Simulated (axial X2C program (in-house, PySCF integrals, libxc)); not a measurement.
**Which molecule has these constants?**

Calculated with an in-house relativistic program for diatomic molecules, spin-free (one-electron X2C) or two-component (2c: spin–orbit coupling with atomic mean-field Coulomb and Gaunt terms, which also bring small scalar terms), in Dyall basis sets with cores contracted in-house; open shells are unrestricted.

A two-component PBE0 calculation in a Dyall 3-zeta basis gave Re = 2.494 Å, ωe = 449.2 cm⁻¹, De = 2.63 eV, dipole magnitude 6.80 D, Ω = 0.

Question: Which molecule is it?
A. LiBr
B. LiAt
C. LiF
D. LiI

Answer: B. The others have LiI 2.393 Å and 495.7 cm⁻¹ (Ω = 0); LiF 1.561 Å and 912.2 cm⁻¹ (Ω = 0); LiBr 2.169 Å and 562.7 cm⁻¹ (Ω = 0).

Each entry is the lowest single determinant of a limited PBE0 search at one distance. De goes to single-determinant-based atoms at the same level (for ions the charge split of lowest energy) and is withheld (n/a) where an atom does not fit its ground term or J level. Main or longest-lived isotopes. Some light 2c atoms are not at their ground J level, so De misses part of their lowering (0.04 eV or less). The functionals have no current term, which raises determinants with orbital currents.

Cost: 4 timed runs behind this (inputs of 2 atoms) took 1.2 to 10 s of wall time each, on one thread of Arm Neoverse N1 or Arm Neoverse V1 (where recorded). Some hosts were shared with other jobs.
